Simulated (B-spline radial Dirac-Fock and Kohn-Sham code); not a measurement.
# Ra⁷¹⁺: scattering cross sections and density moments

System: the Ra⁷¹⁺ ion, configuration [Ne] 3s2 3p5.

Level of theory: Dirac-Fock densities; a radial B-spline solver.

| Property | Result |
| --- | --- |
| Sum of ⟨r⟩ | 1.512 bohr |
| Sum of ⟨r²⟩ | 0.2082 bohr² |
| Sum of ⟨1/r⟩ | 500.74 per bohr |
| Langevin diamagnetic susceptibility | -0.165 × 10⁻⁶ cm³/mol |
| Lamb shielding (α²/3)Σ⟨1/r⟩ | 8888 ppm |

Coherent scattering is the Thomson cross section weighted by f₀², without anomalous dispersion; incoherent scattering is Klein-Nishina weighted by S. The Lamb formula is the non-relativistic shielding expression. Electron correlation is left out. A dash stands where the photon energy is too low for the impulse approximation behind that column.

| hν (keV) | coherent (b) | incoherent (b) | incoherent per electron (b) |
| --- | --- | --- | --- |
| 1 | 192.1 | – | – |
| 2 | 191.8 | – | – |
| 5 | 189.5 | – | – |
| 8.0478 | 185.2 | – | – |
| 10 | 181.6 | – | – |
| 17.4793 | 162.8 | – | – |
| 30 | 125.4 | – | – |
| 500 | 2.644 | 4.442 | 0.261 |

Values without a named source are computed, but for edge energies of neutral atoms, which are taken from tables.
